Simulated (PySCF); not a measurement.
Geometries of 3 isomers of C3H10BN, from PBE0-D3(BJ)/def2-SVP geometry optimisation, gas phase in PySCF 2.14.0. One conformer each, no zero-point energy, no frequencies.

Question: Which isomer lies lowest at this level?
A.
```xyz
15
angstrom
B     -2.657   -0.053   -0.066
N     -1.423   -0.315    0.514
C     -0.178    0.379    0.281
C      0.871   -0.481   -0.415
C      2.180    0.256   -0.640
H     -3.601   -0.750    0.227
H     -2.754    0.867   -0.848
H     -1.342   -1.091    1.163
H      0.234    0.751    1.237
H     -0.398    1.267   -0.332
H      1.051   -1.389    0.188
H      0.455   -0.832   -1.375
H      2.623    0.590    0.312
H      2.920   -0.382   -1.145
H      2.033    1.151   -1.266
```
B.
```xyz
15
angstrom
C      2.011    0.620   -0.004
N      1.062   -0.440    0.207
B     -0.331   -0.418    0.030
C     -1.061    0.905   -0.458
C     -1.158   -1.733    0.331
H      2.564    0.872    0.918
H      1.492    1.530   -0.335
H      2.757    0.364   -0.777
H      1.482   -1.309    0.520
H     -0.914    1.732    0.259
H     -2.145    0.766   -0.578
H     -0.665    1.259   -1.425
H     -1.707   -2.052   -0.572
H     -1.932   -1.531    1.092
H     -0.556   -2.588    0.679
```
C.
```xyz
15
angstrom
C     -2.140    0.510    0.058
C     -0.672    0.404    0.444
C      0.126   -0.565   -0.422
B      1.660   -0.741   -0.098
N      2.288   -0.043    0.932
H     -2.252    0.849   -0.985
H     -2.686    1.218    0.700
H     -2.642   -0.468    0.138
H     -0.599    0.096    1.503
H     -0.212    1.407    0.393
H     -0.337   -1.571   -0.392
H      0.047   -0.275   -1.488
H      2.343   -1.503   -0.753
H      1.803    0.609    1.536
H      3.269   -0.148    1.152
```

Answer: B. That is `B(C)(C)NC`, 4.8 kcal/mol below the next.

| SMILES | atoms numbered as above | E (Eh) | relative (kcal/mol) | relative (kJ/mol) | dipole (D) |
| --- | --- | --- | --- | --- | --- |
| CNB(C)C | [CH3:1][NH:2][B:3]([CH3:4])[CH3:5] | -199.61383 | 0.0 | 0.0 | 1.44 |
| CCCBN | [CH3:1][CH2:2][CH2:3][BH:4][NH2:5] | -199.60617 | 4.8 | 20.1 | 1.71 |
| BNCCC | [BH2:1][NH:2][CH2:3][CH2:4][CH3:5] | -199.58533 | 17.9 | 74.8 | 2.28 |

Time and hardware: 3 timed runs behind this (PBE0-D3(BJ)/def2-SVP geometry optimisation; inputs of 15 atoms) took 41 to 77 s of wall time each, on one thread of Arm Neoverse N1 or Arm Neoverse V2. The hosts were shared with other jobs, which can slow a run.
